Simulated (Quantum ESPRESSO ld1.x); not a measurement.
The numbers below are computed, except where a source is named.
Fm+, 99 electrons, occupied as [Rn] 5f12 7f1 (not the ground configuration). Level of theory: scalar-relativistic Kohn-Sham, LDA (Slater exchange, Perdew-Wang correlation), spin-polarised, spherical densities, point nucleus; open shells are filled with parallel spins first (ld1.x of Quantum ESPRESSO 7.5).

Radial electron density D(r) = 4 pi r^2 rho(r):

| r (bohr) | D(r) (e/bohr) | spin D(r) |
|---|---|---|
| 0.002165 | 79.74 | -0.0000373 |
| 0.003104 | 107.4 | -0.0000466 |
| 0.004449 | 133.2 | -0.0000516 |
| 0.00644 | 148.2 | -0.0000481 |
| 0.009231 | 144.3 | -0.0000430 |
| 0.01323 | 130.6 | -0.0000719 |
| 0.01916 | 137.4 | -0.000215 |
| 0.02746 | 178.6 | -0.000521 |
| 0.03975 | 200.7 | -0.000471 |
| 0.05697 | 166.9 | 0.00569 |
| 0.08166 | 174.4 | 0.0510 |
| 0.1182 | 191.1 | 0.233 |
| 0.1695 | 130.4 | 0.536 |
| 0.2429 | 146.1 | 0.496 |
| 0.3516 | 97.86 | 0.00783 |
| 0.504 | 52.39 | 0.643 |
| 0.7297 | 44.75 | 2.07 |
| 1.046 | 23.83 | 1.85 |
| 1.499 | 11.70 | 0.764 |
| 2.17 | 3.270 | 0.148 |
| 3.111 | 0.3994 | 0.0275 |
| 4.503 | 0.05480 | 0.0406 |
| 6.455 | 0.04236 | 0.0421 |
| 9.252 | 0.0004466 | 0.000446 |
| 13.39 | 0.07006 | 0.0701 |
| 19.2 | 0.06555 | 0.0656 |
| 27.52 | 0.002273 | 0.00227 |

D(r) has 6 maxima, at r = 0.00712, 0.0374, 0.106, 0.255, 0.551, 15.9 bohr, and minima at 0.0151, 0.0662, 0.184, 0.546 bohr, inside which lie 1.82, 10.74, 30.19, 64.68 electrons.

Run time: the run behind this needed 1 s on one thread (processor not recorded).
